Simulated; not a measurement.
A set of 12 reactions (ligand exchange), with CCSD(T)/CBS values in kJ/mol:

```
                                                                    reaction      ΔE
                `[OH][AlH][NH][SiH3]` + `FBS` → `[OH][AlH][S]BF` + `N[SiH3]`   -24.8
                                        `BBB[SeH]` + HBr → `BBBr` + `B[SeH]`   -79.7
         `B[SeH]` + `[CH3][Al]([CH3])[NH2]` → `B[NH][Al]([CH3])[CH3]` + H₂Se   -37.0
            `O=[CH][GeH2][Cl]` + `O[SiH2]F` → `F[SiH2][O][GeH2][Cl]` + `C=O`   -70.5
   `F[SiH](F)S[SiH2]Cl` + `CN[SiH2]O` → `CN([SiH2]O)[SiH](F)F` + `S[SiH2]Cl`   -20.5
          `C[O][In]([OH])[OH]` + `O[SiH3]` → `C[O][In]([OH])[O][SiH3]` + H₂O   -21.2
         `NB(F)[SiH2]Cl` + `F[Si](F)(S)Cl` → `F[Si](F)(Cl)S[SiH2]Cl` + `NBF`   -81.9
                                    `Cl[BH][ZnH]` + HCl → `ClBCl` + `[ZnH2]`  -106.8
        `[CH3][Mo](=[S])(=[S])[Cl]` + HCl → `[S]=[Mo](=[S])([Cl])[Cl]` + CH₄  -131.5
                 `BN([SiH3])[SiH2]F` + `N=CF` → `F/C=N/[SiH2]F` + `BN[SiH3]`    -4.8
                            `[OH][AlH][SiH3]` + HCl → `[OH][AlH][Cl]` + SiH₄  -167.2
`C[CH](C)[AlH][Cl]` + `[SiH3]N[SiH3]` → `[SiH3][N]([SiH3])[AlH][Cl]` + `CCC`  -129.3
```

Calculated with an electronic-structure code (gas phase, PBE0-D4/def2-TZVP geometries, no zero-point term in ΔE). CCSD(T)/CBS is the MP2 limit (def2-TZVPP, def2-QZVPP) plus CCSD(T) − MP2 in def2-TZVPP, frozen cores. This one scheme is used for every species. DFT in def2-TZVPP. B3LYP here is the variant with VWN-RPA as its local correlation; programs differ in this. def2 core potentials past Kr. For Br, Ge, In, Mo, Se outer-core shells are correlated without core-valence functions, which leaves a few kJ/mol of doubt a bond. Scalar relativity is left out up to krypton. One conformer a species, not always the lowest. Close contacts that the SMILES don't draw, and that count in the energies: F···Al 2.04 Å in `[OH][AlH][S]BF`.

Problem. Give the mean, mean absolute and largest difference (level minus CCSD(T)/CBS, kJ/mol) for: PBE-D4, B3LYP-D4, ωB97X-V, B2PLYP, PBE, r2SCAN, PBE0, B3LYP, HF/def2-TZVPP, MP2/def2-QZVPP, SCS-MP2/def2-QZVPP, HF/CBS(def2), MP2/CBS(def2), CCSD/CBS(def2). (Estimate.)

Solution. The calculation gave: 
| level | mean | mean absolute | largest |
| --- | --- | --- | --- |
| PBE-D4 | 6.1 | 9.6 | 18.5 |
| B3LYP-D4 | 0.3 | 5.3 | 11.3 |
| ωB97X-V | 1.0 | 3.8 | 6.5 |
| B2PLYP | -1.2 | 5.6 | -15.2 |
| PBE | 7.3 | 11.5 | 21.0 |
| r2SCAN | 0.5 | 5.8 | 11.5 |
| PBE0 | 4.4 | 7.4 | 12.2 |
| B3LYP | 2.3 | 8.1 | -14.7 |
| HF/def2-TZVPP | -4.6 | 10.0 | -20.3 |
| MP2/def2-QZVPP | -5.9 | 6.3 | -27.4 |
| SCS-MP2/def2-QZVPP | -4.9 | 5.8 | -19.6 |
| HF/CBS(def2) | -5.1 | 9.9 | -21.0 |
| MP2/CBS(def2) | -5.8 | 6.8 | -28.4 |
| CCSD/CBS(def2) | 0.5 | 1.7 | 7.0 |

The largest T1 diagnostic in the set is 0.025, for `[CH3][Mo](=[S])(=[S])[Cl]` (customary mark 0.02).

CCSD(T)/CBS is a level of theory with its own doubt, and the functionals carry their triple-zeta basis error, so these figures describe this set and don't rank the functionals.

Wall-clock times of runs on species here (2 to 14 atoms): PBE-D4/def2-TZVPP single point (45 runs), 0.25 to 9.5 s each on 2 to 4 threads, plus one NVIDIA H100 GPU for 3 of the runs; B3LYP-D4/def2-TZVPP single point (45 runs), 0.25 to 18 s each on 2 to 4 threads, plus one NVIDIA H100 GPU for 3 of the runs; wB97X-V/def2-TZVPP single point (45 runs), 0.5 to 27 s each on 2 to 4 threads, plus one NVIDIA H100 GPU for 3 of the runs; CCSD(T)/def2-TZVPP single point (43 runs), 0.25 s to 5.7 min each on 2 to 4 threads, plus one NVIDIA H100 GPU for 6 of the runs; MP2/def2-QZVPP single point (28 runs), 4.1 to 50 s each on 2 to 4 threads, plus one NVIDIA H100 GPU for 5 of the runs; PBE0-D4/def2-TZVP vibrational analysis (38 runs), 0.8 s to 3.1 min each on 2 to 4 threads, plus one NVIDIA H100 GPU for one of the runs. They ran on various AMD EPYC, Arm Neoverse and Intel Xeon processors (where recorded). Some hosts and some GPUs were shared with other jobs. The program was a development build.
